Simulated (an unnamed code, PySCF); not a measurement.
Reaction 2 R1 → P1, each structure at its B3LYP-D3(BJ)/def2-TZVP stationary point, reached from a drawn start (curvature not checked).
R1, Cl2Cu (SMILES [Cl][Cu][Cl]) (charge 0, multiplicity 2):
```csv
atom,x (Å),y (Å),z (Å)
Cu,0.0000,0.0001,-0.0018
Cl,2.0797,-0.0037,0.0092
Cl,-2.0797,0.0036,-0.0074
```
P1, Cl4Cu2 (SMILES [Cl][Cu]1<-[Cl][Cu]([Cl])<-[Cl]1) (charge 0, multiplicity 3, Z-matrix in Å and degrees):
```
Cu
Cl 1 2.1015
Cl 1 2.2562 2 144.90
Cu 3 2.2756 1 88.27 2 -179.97
Cl 4 2.1015 3 123.18 1 -180.00
Cl 4 2.2562 5 145.09 3 179.95
```

P less R. No zero-point or thermal terms; open shells are unrestricted; no spin–orbit coupling. One arrangement of each flexible species, with no search for the lowest. The spin states of the d-block species are the ones drawn and need not be the lowest.

Cores are frozen in the correlated methods.

Programs: unnamed code (Gaussian basis) for Hartree–Fock, density functionals and correlated methods; PySCF for the D3/D4 terms. Each number belongs to the level named beside it.

```csv
level,reaction energy (eV)
HF/def2-QZVPP,-0.992
SVWN5/def2-TZVPP,-1.728
PBE-D4/def2-TZVPP,-1.426
revPBE-D4/def2-TZVPP,-1.385
PBE0-D3(BJ)/def2-TZVPP,-1.753
PBE0-D4/def2-TZVPP,-1.752
wB97M-V/def2-TZVPP,-1.818
SCS-MP2/def2-SVP,-1.931
CCSD(T)/def2-SVP,…
```

### Question
Complete the blanks.

### Answer

- CCSD(T)/def2-SVP, reaction energy (eV): -2.297

The unnamed code is a first-principles code.
